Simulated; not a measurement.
An input meant for NiS2⁻ (charge -1, doublet; with a point charge).

```yaml
crystal:
  periodic: [false, false, false]
  atoms:
    - {symbol: Ni, position_ang: [-0.385391, 0.151667, -1.168298]}
    - {symbol: S, position_ang: [-0.765992, -0.237765, 0.879335]}
    - {symbol: S, position_ang: [1.151383, 0.086108, 0.288963]}
basis:
  gaussian: {orbitals: "6-31G*", point_charges: [{charge: 2.00, position_ang: [3.739, 0.964, -0.499]}]}
total_charge: -1
magnetization: {spin_polarized: true, initial_magnetization: 1}
hamiltonian: {xc: {name: wB97}}
scf: {max_iter: 3}
output: {forces: true}
```

```sh
$ dft run in.yaml --threads 4 --pin off --events-out ev --progress --plain --max-ram 3916MiB
```

It prints (some lines left out):

```
Error: invalid value for `basis.gaussian`: such a run doesn't read scf.max_iter; remove what it names
```

(1) What is wrong with this run?

Results:

(1) The input holds a key that doesn't belong there. The program refused the input.

The run behind this (3 atoms in its input) lasted 0.05 s of wall time on 4 threads of Arm Neoverse V1. The host was shared, and the program was a development build.
